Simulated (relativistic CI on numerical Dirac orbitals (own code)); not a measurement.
# Level scheme of U LXVI

These numbers are calculated, not measured: Dirac-Coulomb-Breit CI, separate exchange-only KLI orbitals for each configuration, a model potential for QED, unscaled Slater integrals (own radial code, finite nucleus).

CI space (outside the closed core [Ne]): 3s²3p⁶3d⁹, 3s²3p⁵3d¹⁰, 3s3p⁶3d¹⁰, 3s²3p⁶3d⁸4s, 3s²3p⁶3d⁸4p, 3s²3p⁴3d¹⁰4s, 3s²3p⁶3d⁸4d, 3s²3p⁵3d⁹4s, 3s²3p⁴3d¹⁰4p, 3s²3p⁶3d⁸4f, 3s²3p⁴3d¹⁰4d, 3s²3p⁵3d⁹4p, 3s3p⁵3d¹⁰4s, 3s²3p⁶3d⁷4s², 3s²3p⁵3d⁹4d, 3s3p⁵3d¹⁰4p, 3s²3p⁶3d⁷4s4p, 3s3p⁶3d⁹4s, 3s²3p⁵3d⁹4f, 3s²3p⁶3d⁸5s, 3s3p⁵3d¹⁰4d, 3s²3p⁶3d⁷4s4d, 3s²3p⁶3d⁷4p², 3p⁶3d¹⁰4s, 3s²3p⁶3d⁸5p, 3s²3p⁵3d⁸4s², 3s3p⁶3d⁹4p, 3s²3p⁶3d⁷4p4d, 3s²3p⁶3d⁸5d, 3p⁶3d¹⁰4p, 3s²3p⁵3d⁸4s4p, 3s²3p⁶3d⁸5f, 3s²3p⁶3d⁸5g, 3s²3p⁶3d⁷4d², 3s3p⁶3d⁹4d, 3p⁶3d¹⁰4d. Levels of other configurations are missing.

The lowest level is 3s²3p⁶3d⁹ ²D5/2, with 100 % of that term; Hund's rules for 3s²3p⁶3d⁹ give ²D with J = 5/2, in agreement.

| No. | Configuration | Term | J | E (Ry) | % | Next component (%) | Landé g | jj configuration (%) |
| --- | --- | --- | --- | --- | --- | --- | --- | --- |
| 1 | 3s²3p⁶3d⁹ | ²D | 5/2 | 0.000 | 100 |  | 1.182 | 3d5/2^5 (100) |
| 2 | 3s²3p⁶3d⁹ | ²D | 3/2 | 13.943 | 100 |  | 0.780 | 3d3/2^3 3d5/2^6 (100) |
| 3 | 3s²3p⁵3d¹⁰ | ²P° | 3/2 | 51.981 | 100 |  | 1.314 | 3p3/2^3 (100) |
| 4 | 3s²3p⁵3d¹⁰ | ²P° | 1/2 | 120.418 | 100 |  | 0.637 | 3p1/2 3p3/2^4 (100) |
| 5 | 3s3p⁶3d¹⁰ | ²S | 1/2 | 145.689 | 100 |  | 1.973 | 3s (100) |
| 6 | 3s²3p⁶3d⁸4s | ⁴F | 9/2 | 201.962 | 84 | 16 ²G | 1.280 | 3d5/2^4 4s (100) |
| 7 | 3s²3p⁶3d⁸4s | ²F | 7/2 | 202.271 | 61 | 22 ⁴F | 1.102 | 3d5/2^4 4s (100) |
| 8 | 3s²3p⁶3d⁸4s | ²D | 5/2 | 202.934 | 48 | 44 ⁴P | 1.339 | 3d5/2^4 4s (100) |
| 9 | 3s²3p⁶3d⁸4s | ²D | 3/2 | 203.094 | 49 | 35 ²P | 1.004 | 3d5/2^4 4s (100) |
| 10 | 3s²3p⁶3d⁸4s | ²S | 1/2 | 205.042 | 55 | 31 ⁴P | 2.004 | 3d5/2^4 4s (99) |
| 11 | 3s²3p⁶3d⁸4p | ⁴D° | 7/2 | 212.443 | 46 | 25 ²F° | 1.254 | 3d5/2^4 4p1/2 (100) |
| 12 | 3s²3p⁶3d⁸4p | ²G° | 9/2 | 212.582 | 41 | 26 ⁴G° | 1.131 | 3d5/2^4 4p1/2 (100) |
| 13 | 3s²3p⁶3d⁸4p | ²P° | 3/2 | 213.373 | 30 | 30 ²D° | 1.272 | 3d5/2^4 4p1/2 (100) |
| 14 | 3s²3p⁶3d⁸4p | ²F° | 5/2 | 213.447 | 39 | 30 ²D° | 1.071 | 3d5/2^4 4p1/2 (100) |
| 15 | 3s²3p⁶3d⁸4p | ²P° | 1/2 | 215.456 | 65 | 25 ⁴D° | 0.653 | 3d5/2^4 4p1/2 (99) |
| 16 | 3s²3p⁶3d⁸4s | ⁴F | 7/2 | 215.859 | 76 | 24 ²F | 1.196 | 3d3/2^3 3d5/2^5 4s (100) |
| 17 | 3s²3p⁶3d⁸4s | ⁴F | 5/2 | 215.949 | 63 | 36 ²F | 0.954 | 3d3/2^3 3d5/2^5 4s (100) |
| 18 | 3s²3p⁶3d⁸4s | ⁴P | 5/2 | 216.815 | 49 | 23 ²F | 1.291 | 3d3/2^3 3d5/2^5 4s (100) |
| 19 | 3s²3p⁶3d⁸4s | ⁴P | 3/2 | 216.901 | 29 | 26 ²P | 1.085 | 3d3/2^3 3d5/2^5 4s (100) |
| 20 | 3s²3p⁶3d⁸4s | ²G | 9/2 | 217.249 | 84 | 16 ⁴F | 1.129 | 3d3/2^3 3d5/2^5 4s (100) |
| 21 | 3s²3p⁶3d⁸4s | ²G | 7/2 | 217.331 | 83 | 15 ²F | 0.914 | 3d3/2^3 3d5/2^5 4s (100) |
| 22 | 3s²3p⁶3d⁸4s | ⁴P | 3/2 | 217.366 | 63 | 34 ²P | 1.541 | 3d3/2^3 3d5/2^5 4s (100) |
| 23 | 3s²3p⁶3d⁸4s | ²P | 1/2 | 217.570 | 67 | 33 ⁴P | 1.315 | 3d3/2^3 3d5/2^5 4s (100) |
| 24 | 3s²3p⁶3d⁸4p | ⁴G° | 7/2 | 226.329 | 55 | 19 ²G° | 1.002 | 3d3/2^3 3d5/2^5 4p1/2 (100) |
| 25 | 3s²3p⁶3d⁸4p | ⁴F° | 5/2 | 226.414 | 38 | 28 ⁴D° | 1.103 | 3d3/2^3 3d5/2^5 4p1/2 (100) |
| 26 | 3s²3p⁶3d⁸4p | ²D° | 3/2 | 227.257 | 25 | 23 ⁴D° | 1.183 | 3d3/2^3 3d5/2^5 4p1/2 (100) |
| 27 | 3s²3p⁶3d⁸4p | ²D° | 5/2 | 227.404 | 28 | 25 ²F° | 1.067 | 3d3/2^3 3d5/2^5 4p1/2 (100) |
| 28 | 3s²3p⁶3d⁸4p | ²H° | 9/2 | 227.668 | 63 | 28 ²G° | 0.978 | 3d3/2^3 3d5/2^5 4p1/2 (100) |
| 29 | 3s²3p⁶3d⁸4p | ⁴P° | 1/2 | 227.697 | 52 | 28 ⁴D° | 1.777 | 3d3/2^3 3d5/2^5 4p1/2 (100) |
| 30 | 3s²3p⁶3d⁸4p | ²F° | 7/2 | 227.917 | 53 | 33 ²G° | 1.071 | 3d3/2^3 3d5/2^5 4p1/2 (100) |
| 31 | 3s²3p⁶3d⁸4p | ⁴D° | 3/2 | 228.062 | 43 | 31 ²P° | 1.264 | 3d3/2^3 3d5/2^5 4p1/2 (100) |
| 32 | 3s²3p⁶3d⁸4s | ⁴F | 3/2 | 230.332 | 63 | 31 ²D | 0.561 | 3d3/2^2 3d5/2^6 4s (100) |
| 33 | 3s²3p⁶3d⁸4s | ²F | 5/2 | 230.461 | 37 | 30 ²D | 1.030 | 3d3/2^2 3d5/2^6 4s (100) |
| 34 | 3s²3p⁶3d⁸4s | ²S | 1/2 | 232.810 | 45 | 36 ⁴P | 1.973 | 3d3/2^2 3d5/2^6 4s (100) |
| 35 | 3s²3p⁶3d⁸4p | ⁴G° | 11/2 | 237.004 | 84 | 16 ²H° | 1.227 | 3d5/2^4 4p3/2 (100) |
| 36 | 3s²3p⁶3d⁸4p | ⁴F° | 9/2 | 237.317 | 57 | 38 ²G° | 1.216 | 3d5/2^4 4p3/2 (99) |
| 37 | 3s²3p⁶3d⁸4p | ²D° | 5/2 | 237.340 | 59 | 21 ²F° | 1.132 | 3d5/2^4 4p3/2 (99) |
| 38 | 3s²3p⁶3d⁸4p | ²F° | 7/2 | 237.345 | 54 | 32 ⁴D° | 1.197 | 3d5/2^4 4p3/2 (99) |
| 39 | 3s²3p⁶3d⁸4p | ²D° | 5/2 | 237.977 | 56 | 25 ⁴P° | 1.230 | 3d5/2^4 4p3/2 (99) |
| 40 | 3s²3p⁶3d⁸4p | ²F° | 7/2 | 238.268 | 47 | 42 ⁴D° | 1.230 | 3d5/2^4 4p3/2 (100) |
| 41 | 3s²3p⁶3d⁸4p | ²P° | 1/2 | 238.303 | 60 | 25 ²S° | 1.002 | 3d5/2^4 4p3/2 (99) |
| 42 | 3s²3p⁶3d⁸4p | ²P° | 3/2 | 238.390 | 52 | 27 ²D° | 1.204 | 3d5/2^4 4p3/2 (99) |
| 43 | 3s²3p⁶3d⁸4p | ²P° | 3/2 | 240.260 | 54 | 15 ²D° | 1.327 | 3d5/2^4 4p3/2 (99) |
| 44 | 3s²3p⁶3d⁸4p | ⁴G° | 5/2 | 240.775 | 47 | 38 ²F° | 0.766 | 3d3/2^2 3d5/2^6 4p1/2 (100) |
| 45 | 3s²3p⁶3d⁸4p | ²D° | 3/2 | 241.253 | 41 | 30 ⁴F° | 0.823 | 3d3/2^2 3d5/2^6 4p1/2 (100) |
| 46 | 3s²3p⁶3d⁸4p | ²P° | 1/2 | 243.366 | 56 | 32 ⁴D° | 0.651 | 3d3/2^2 3d5/2^6 4p1/2 (99) |
| 47 | 3s²3p⁶3d⁸4p | ⁴G° | 9/2 | 250.865 | 65 | 23 ²G° | 1.161 | 3d3/2^3 3d5/2^5 4p3/2 (94) |
| 48 | 3s²3p⁶3d⁸4p | ⁴D° | 5/2 | 250.968 | 45 | 36 ²F° | 1.105 | 3d3/2^3 3d5/2^5 4p3/2 (99) |
| 49 | 3s²3p⁶3d⁸4p | ⁴F° | 7/2 | 251.059 | 56 | 17 ²G° | 1.147 | 3d3/2^3 3d5/2^5 4p3/2 (97) |
| 50 | 3s²3p⁶3d⁸4p | ⁴D° | 3/2 | 251.061 | 47 | 42 ²D° | 0.948 | 3d3/2^3 3d5/2^5 4p3/2 (97) |
| 51 | 3s²3p⁶3d⁸4d | ⁴P | 5/2 | 251.508 | 38 | 29 ⁴D | 1.341 | 3d5/2^4 4d3/2 (98) |
| 52 | 3s²3p⁶3d⁸4p | ⁴P° | 5/2 | 251.770 | 45 | 20 ²D° | 1.276 | 3d3/2^3 3d5/2^5 4p3/2 (97) |
| 53 | 3s²3p⁶3d⁸4d | ⁴D | 7/2 | 251.841 | 31 | 30 ⁴F | 1.202 | 3d5/2^4 4d3/2 (98) |
| 54 | 3s²3p⁶3d⁸4p | ⁴D° | 7/2 | 251.862 | 38 | 29 ²G° | 1.155 | 3d3/2^3 3d5/2^5 4p3/2 (94) |
| 55 | 3s²3p⁵3d⁹4s | ⁴F° | 9/2 | 251.908 | 84 | 10 3s²3p⁶3d⁸4p ²G° | 1.277 | 3p3/2^3 3d5/2^5 4s (84) |
| 56 | 3s²3p⁶3d⁸4d | ²H | 11/2 | 251.921 | 46 | 29 ⁴H | 1.080 | 3d5/2^4 4d3/2 (100) |
| 57 | 3s²3p⁶3d⁸4p | ²P° | 3/2 | 252.066 | 34 | 33 ²D° | 1.057 | 3d3/2^3 3d5/2^5 4p3/2 (99) |
| 58 | 3s²3p⁶3d⁸4p | ²P° | 1/2 | 252.129 | 38 | 32 ⁴D° | 0.842 | 3d3/2^3 3d5/2^5 4p3/2 (98) |
| 59 | 3s²3p⁶3d⁸4p | ²H° | 11/2 | 252.142 | 84 | 16 ⁴G° | 1.104 | 3d3/2^3 3d5/2^5 4p3/2 (100) |
| 60 | 3s²3p⁶3d⁸4d | ⁴G | 9/2 | 252.159 | 32 | 31 ²G | 1.126 | 3d5/2^4 4d3/2 (99) |
| 61 | 3s²3p⁵3d⁹4s | ²F° | 7/2 | 252.175 | 38 | 17 3s²3p⁶3d⁸4p ²F° | 1.123 | 3p3/2^3 3d5/2^5 4s (52) |
| 62 | 3s²3p⁶3d⁸4p | ²F° | 5/2 | 252.259 | 79 | 14 ²D° | 0.900 | 3d3/2^3 3d5/2^5 4p3/2 (98) |
| 63 | 3s²3p⁶3d⁸4p | ⁴D° | 5/2 | 252.459 | 45 | 31 ²D° | 1.282 | 3d3/2^3 3d5/2^5 4p3/2 (83) |
| 64 | 3s²3p⁶3d⁸4p | ²P° | 1/2 | 252.554 | 45 | 26 ⁴P° | 1.312 | 3d3/2^3 3d5/2^5 4p3/2 (99) |
| 65 | 3s²3p⁶3d⁸4d | ²D | 3/2 | 252.578 | 46 | 23 ⁴D | 1.054 | 3d5/2^4 4d3/2 (98) |
| 66 | 3s²3p⁶3d⁸4d | ²F | 5/2 | 252.684 | 40 | 20 ²D | 1.065 | 3d5/2^4 4d3/2 (98) |
| 67 | 3s²3p⁶3d⁸4p | ⁴S° | 3/2 | 252.777 | 37 | 32 ²D° | 1.447 | 3d3/2^3 3d5/2^5 4p3/2 (94) |
| 68 | 3s²3p⁵3d⁹4s | ²F° | 7/2 | 252.885 | 30 | 28 3s²3p⁶3d⁸4p ²G° | 1.081 | 3d3/2^3 3d5/2^5 4p3/2 (58) |
| 69 | 3s²3p⁶3d⁸4p | ²G° | 9/2 | 252.916 | 60 | 19 ²H° | 1.103 | 3d3/2^3 3d5/2^5 4p3/2 (90) |
| 70 | 3s²3p⁶3d⁸4d | ²G | 7/2 | 253.058 | 42 | 27 ²F | 1.025 | 3d5/2^4 4d3/2 (100) |

Energies count from the lowest computed level; ° marks odd parity. Filled j subshells are mostly left out of the jj labels.

The mean weight of the leading LS term, summed over parents, in these 70 levels is 55 %, and that of the leading jj configuration (from the same eigenvectors) 97 %, so the LS labels are nominal.

At this charge energies of transitions that change n are usually good to better than 1 %, and those within a shell (Δn = 0) to a few per cent.

LS names give the leading component of a level, which can be under half, so a name can repeat, a term be missing and a line seem to break the LS rules.

Time and hardware: the calculation behind this took 4.5 s on one thread (processor not recorded).
